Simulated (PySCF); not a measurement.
Zn(Br)(OH) (BrHOZn), SMILES [Zn]([Br])[OH]. Heavy atoms are numbered as in [Zn:1]([Br:2])[OH:3]. Hydrogens are named by the atom that carries them.

Geometry optimised at B3LYP-D3(BJ)/def2-TZVP. One conformer was computed; it need not be the lowest.

Calculation: M06-2X/def2-TZVPD in PySCF.

Mulliken values depend strongly on the basis, most of all with diffuse functions as here. ESP charges are fitted to the potential on shells at 1.4 to 2.0 van der Waals radii. Atomic charges (e), one atom of each kind:

```tsv
atom	meta-Löwdin	ESP fit	Mulliken	IAO
Zn1	1.34	0.76	0.64	[?]
Br2	-0.63	-0.35	-0.24	[?]
O3 (OH)	-1.04	-0.74	-0.75	[?]
H on O3	0.33	0.32	0.35	[?]
```

Task: Complete the blanks. (An estimate is asked for; the answer gives what the named calculation found.)

Result: 
- Zn1, IAO: 1.41
- Br2, IAO: -0.67
- O3 (OH), IAO: -1.10
- H on O3, IAO: 0.36
